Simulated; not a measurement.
`F[SiH2]C[SiH3]` + `C#[C][GaH][Cl]` → `C#C[SiH2]C[SiH3]` + `[F][GaH][Cl]`  (redistribution)

Calculated with an electronic-structure code (gas phase, PBE0-D4/def2-TZVP geometries, no zero-point term in ΔE). CCSD(T)/CBS is the MP2 limit (def2-TZVPP, def2-QZVPP) plus CCSD(T) − MP2 in def2-TZVPP, frozen cores. DFT in def2-TZVPP. B3LYP here is the variant with VWN-RPA as its local correlation; programs differ in this. For Ga outer-core shells are correlated without core-valence functions, which leaves a few kJ/mol of doubt a bond. Scalar relativity is left out up to krypton. Each species was taken in one conformer, which may not be the lowest.

Problem. Is it downhill or uphill in electronic energy at CCSD(T)/CBS, and by how much? (Best estimate.)

Solution. The calculation gave: Uphill: ΔE = +49.9 kJ/mol.

Problem. What do these levels give: B3LYP-D4, ωB97M-V, B2PLYP, PBE0, B3LYP, HF/def2-TZVPP? (An estimate is asked.)

Solution. The calculation gave: B3LYP-D4 42.5, ωB97M-V 45.6, B2PLYP 44.6, PBE0 41.1, B3LYP 43.1, HF/def2-TZVPP 53.9 kJ/mol.

Largest T1 diagnostic among the species: 0.013.

From PBE to PBE0 (25 % exact exchange), in def2-TZVPP and without D4, ΔE moves by +6.1 kJ/mol. In def2-TZVPP, CCSD(T) changes the Hartree–Fock value by −6.0 kJ/mol (the triples alone add −1.9 kJ/mol) and MP2 changes it by −6.2 kJ/mol.

Wall times of runs on species here (4 to 13 atoms): PBE0-D4/def2-TZVPP single point (4 runs), 1.1 to 3.7 s each; B97M-V/def2-TZVPP single point (2 runs), 2.5 to 4.4 s each; PBE0-D4/def2-TZVP relaxation (4 runs), 7.5 to 26 s each; CCSD(T)/def2-TZVPP single point (4 runs), 12 s to 3.5 min each. They ran on 2 to 4 threads of Arm Neoverse V1 or Arm Neoverse V2 (where recorded). Some hosts were shared, and the program was a development build.
